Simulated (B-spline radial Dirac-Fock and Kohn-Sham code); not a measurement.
Ionisation of each subshell: Sb⁵⁺

System: Sb⁵⁺, configuration [Kr] 4d10, inside a Watson sphere of charge -5 and radius 1.8 Å (a model of the Madelung potential; inside it an electron's potential energy is raised by 40.0 eV); nuclear rms radius 4.6802 fm (A = 121).

Level of theory: relaxed Dirac-Fock hole states (ΔSCF) with Breit and QED corrections and a finite nucleus; a radial finite-basis atomic code. No correlation. Energies are counted from the vacuum level.

All terms are in eV, carry their sign (relaxation lowers the binding energy) and add up to the binding energy; ⟨r⟩ is the mean radius of the orbital in the initial state.

| subshell | −ε (Koopmans) | relaxation | Gaunt | retardation | self-energy | vacuum polarisation | binding energy | ⟨r⟩ (bohr) |
| --- | --- | --- | --- | --- | --- | --- | --- | --- |
| K | 30686.3 | -63.31 | -73.76 | 5.89 | -39.84 | 5.34 | 30520.6 | 0.028 |
| L1 | 4778.1 | -32.76 | -6.71 | 0.38 | -4.91 | 0.61 | 4734.7 | 0.122 |
| L2 | 4458.1 | -36.21 | -12.05 | 1.35 | 0.34 | -0.02 | ? | 0.103 |
| L3 | 4205.2 | -34.99 | -8.64 | 1.60 | -0.12 | -0.03 | 4163.1 | 0.109 |
| M1 | 991.2 | -12.70 | -0.93 | 0.03 | -0.99 | 0.12 | 976.7 | 0.329 |
| M2 | 859.3 | -13.18 | -1.82 | 0.19 | 0.06 | 0.00 | 844.5 | 0.320 |
| M3 | 811.3 | -12.68 | -1.18 | 0.24 | -0.02 | -0.01 | 797.6 | 0.331 |
| M4 | 581.1 | -14.16 | -0.52 | 0.02 | 0.09 | -0.01 | 566.5 | 0.302 |
| M5 | 571.2 | -13.95 | -0.24 | 0.03 | 0.06 | -0.01 | 557.1 | 0.306 |
| N1 | 192.7 | -2.83 | -0.15 | 0.00 | -0.20 | 0.02 | 189.5 | 0.794 |
| N2 | 146.1 | -2.57 | -0.29 | 0.03 | 0.01 | 0.00 | 143.3 | 0.834 |
| N3 | 137.1 | -2.38 | -0.17 | 0.04 | 0.00 | 0.00 | 134.6 | 0.860 |
| N4 | 61.01 | -1.81 | -0.03 | 0.00 | 0.01 | 0.00 | 59.18 | 0.993 |
| N5 | 59.64 | -1.74 | 0.01 | 0.00 | 0.01 | 0.00 | 57.92 | 1.004 |

Problem. Which binding energy belongs in the row of L2?

Solution. 4411.5 eV, the sum of the terms in that row (to rounding).

For the deepest level, K (1s), the Breit terms make up -0.222 % of the binding energy, QED -0.113 % and orbital relaxation -0.207 %.

Spin-orbit splittings: 2p 248.5 eV, 3p 46.91 eV, 3d 9.38 eV, 4p 8.68 eV, 4d 1.27 eV.

Values without a named source are computed, but for edge energies of neutral atoms, which are taken from tables.
